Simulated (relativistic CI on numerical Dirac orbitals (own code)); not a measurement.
The 38-electron sequence from Pt XLI to Bk LX

Calculated at this level of theory: Dirac-Coulomb-Breit CI, separate exchange-only KLI orbitals for each configuration, model QED, unscaled Slater integrals (own radial code, finite nucleus).

Configuration list (outside the closed core [Ar] 3d10): 4s2 4p6 4d2, 4s2 4p6 5s2, 4s2 4p5 4d3, 4s2 4p6 4d 4f, 4s2 4p6 4f2, 4s2 4p6 4d 5s, 4s 4p6 4d3. Levels of other configurations are missing.

Energies above each ion's lowest level, in eV. Levels are followed by their leading LS label, which can pass from one level to another where the coupling changes.

```
      Ion  4s2 4p6 4d2 3F_2  4s2 4p6 4d2 3P_0  4s2 4p6 4d2 3F_3  4s2 4p6 4d2 3P_2  4s2 4p6 4d2 3P_1  4s2 4p6 4d2 1G_4  4s2 4p6 4d2 3F_4
   Pt XLI                 0            9.0249            23.548            27.694            29.169            29.527            50.728
  Au XLII                 0            9.2453            25.301            29.526            31.042            31.422            54.283
 Hg XLIII                 0            9.4655            27.148            31.452             33.01             33.41            58.028
  Tl XLIV                 0            9.6856            29.092            33.476            35.076            35.495            61.969
   Pb XLV                 0            9.9056            31.137            35.602            37.244            37.679            66.112
  Bi XLVI                 0            10.126            33.287            37.832            39.516            39.966            70.465
At XLVIII                 0            10.565            37.914             42.62             44.39            44.865            79.829
  Rn XLIX                 0            10.785            40.399            45.185            46.998            47.484            84.854
     Fr L                 0            11.005            43.002             47.87            49.726            50.222            90.118
    Ra LI                 0            11.225            45.729            50.679            52.578            53.081            95.629
   Ac LII                 0            11.445            48.582            53.614            55.557            56.067            101.39
  Th LIII                 0            11.665            51.566             56.68            58.667            59.182            107.42
   Pa LIV                 0            11.886            54.686            59.881            61.913            62.432            113.72
   Cm LIX                 0            12.992            72.454            78.065            80.321            80.844            149.56
    Bk LX                 0            13.214            76.472            82.167            84.469             84.99            157.65
```

The lowest level keeps the configuration 4s2 4p6 4d2 and J = 2 throughout.

Between Z = 90 and 97 the energy of 4s2 4p6 4d2 3P_0 follows a local power law Z^1.7. For orientation: electrostatic splittings inside a shell grow about linearly with the screened charge, excitations that change n as its square, and fine structure as its fourth power; written in Z itself the exponents are larger, since the screened charge grows faster in proportion.

Run times: 15 timed runs behind this needed 0.38 to 0.39 s of wall time each (median 0.38 s), on one thread (processor not recorded).
